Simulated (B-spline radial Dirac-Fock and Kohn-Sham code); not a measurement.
# The L3-M23M23 Auger spectrum of Th²⁶⁺

System: thorium as Th²⁶⁺, 1s2 2s2 2p6 3s2 3p6 3d10 4s2 4p6 4d10 4f14 5s2 5p2.

Calculated with a B-spline atomic structure program, using Dirac-Fock ΔSCF + Breit + QED. The two-hole levels come from diagonalising the Coulomb interaction among the jj configurations; intensities are independent-particle Coulomb rates. Kinetic energies are from the vacuum level. Correlation and solid-state effects are left out. Open outer shells are spectators and are not coupled to the holes.

| kinetic energy (eV) | J | leading jj holes (weight) | leading LS term (weight) |
| --- | --- | --- | --- |
| 5836.1 | 0 | M2M2 (1.00) | ³P0 (0.65) |
| 6634.4 | 2 | M2M3 (1.00) | ¹D2 (0.68) |
| 6646.5 | 1 | M2M3 (1.00) | ³P1 (1.00) |
| 7408.7 | 0 | M3M3 (1.00) | ¹S0 (0.65) |
| 7432.8 | 2 | M3M3 (1.00) | ³P2 (0.68) |

The intensity is shared as follows: 7432.8 eV 40.5 %, 6634.4 eV 32.6 %, 6646.5 eV 14.3 %, 7408.7 eV 12.6 %, 5836.1 eV 0.0 %.

The strongest line, by its leading LS label ³P2, lies at 7432.8 eV. The mean weight of the leading component is 1.00 in jj and 0.73 in LS coupling, so jj labels describe these levels better.
